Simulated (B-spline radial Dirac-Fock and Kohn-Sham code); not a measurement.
## X-ray form factors of dubnium in several charge states

Model: relativistic Hartree-Fock (Dirac-Fock) wave functions, averaged over the configuration. Program: a radial finite-basis atomic code.

Configurations: Db⁹⁸⁺ [He] 2s2 2p3; Db⁹⁹⁺ [He] 2s2 2p2; Db¹⁰¹⁺ [He] 2s2; Db¹⁰⁴⁺ 1s1. The first column is f₀ of Db⁹⁸⁺, the others are differences from it.

```
s (Å⁻¹)  Db⁹⁸⁺  Δ Db⁹⁹⁺  Δ Db¹⁰¹⁺  Δ Db¹⁰⁴⁺
      0  7.000   -1.000    -3.000    -6.000
   0.05  7.000   -1.000    -3.000    -6.000
    0.1  6.999   -1.000    -2.999    -5.999
   0.15  6.998   -1.000    -2.999    -5.998
    0.2  6.996   -0.999    -2.998    -5.997
   0.25  6.994   -0.999    -2.997    -5.995
    0.3  6.992   -0.998    -2.995    -5.992
   0.35  6.989   -0.998    -2.994    -5.989
    0.4  6.986   -0.997    -2.992    -5.986
   0.45  6.982   -0.996    -2.990    -5.982
    0.5  6.978   -0.996    -2.987    -5.978
    0.6  6.968   -0.994    -2.982    -5.969
    0.7  6.957   -0.992    -2.975    -5.958
    0.8  6.944   -0.989    -2.968    -5.945
    0.9  6.929   -0.986    -2.959    -5.930
      1  6.912   -0.983    -2.950    -5.914
    1.1  6.894   -0.979    -2.939    -5.896
    1.2  6.874   -0.975    -2.928    -5.876
    1.4  6.830   -0.967    -2.902    -5.833
    1.6  6.779   -0.957    -2.873    -5.783
```

Values without a named source are computed, but for edge energies of neutral atoms, which are taken from tables.
